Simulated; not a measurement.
Task: Species: Rf XIII. Configuration: [Rn] 5f6. All-electron calculation, Dirac Kohn-Sham, RPBE, spin-unpolarised, spherical densities, finite nucleus; open shells fill j = l - 1/2 first; Fermi nuclear charge, rms radius 5.95 fm (estimated from 0.836 A^(1/3) + 0.57 fm). Program: a radial shooting solver on a logarithmic mesh with Libxc functionals. Some entries of the table are withheld. Estimate them.

orbital  occ.  eigenvalue (hartree)  <r> (bohr)
1s1/2       2             -5782.956     0.01125
2s1/2       2             -1141.680     0.04625
2p1/2       2             -1108.151     0.03662
2p3/2       4             -843.9229     0.04864
3s1/2       2             -305.7132      0.1214
3p1/2       2             -289.8264         (1)
3p3/2       4             -227.0294         (2)
3d3/2       4             -202.1484      0.1151
3d5/2       6             -190.4866      0.1211
4s1/2       2             -89.72677      0.2611
4p1/2       2             -82.19419      0.2574
4p3/2       4             -64.81727      0.2974
4d3/2       4             -53.00536         (3)
4d5/2       6             -49.99591         (4)
4f5/2       6             -34.46000      0.2819
4f7/2       8             -33.60268      0.2872
5s1/2       2             -27.79174      0.5225
5p1/2       2                   (5)      0.5344
5p3/2       4                   (6)      0.6121
5d3/2       4             -15.02704      0.6528
5d5/2       6             -14.29704      0.6761
6s1/2       2             -10.22316       1.028
6p1/2       2              -9.02287         (7)
5f5/2       6              -8.71491      0.7850
5f7/2       0              -8.56320      0.7979
6p3/2       4              -7.79548         (8)

Result: 
(1) 3p1/2 <r> (bohr): 0.1130
(2) 3p3/2 <r> (bohr): 0.1344
(3) 4d3/2 <r> (bohr): 0.2900
(4) 4d5/2 <r> (bohr): 0.3012
(5) 5p1/2 eigenvalue (hartree): -24.56900
(6) 5p3/2 eigenvalue (hartree): -19.79549
(7) 6p1/2 <r> (bohr): 1.085
(8) 6p3/2 <r> (bohr): 1.229

Timing: the calculation behind this needed 0.24 s of wall time on one thread (processor not recorded).
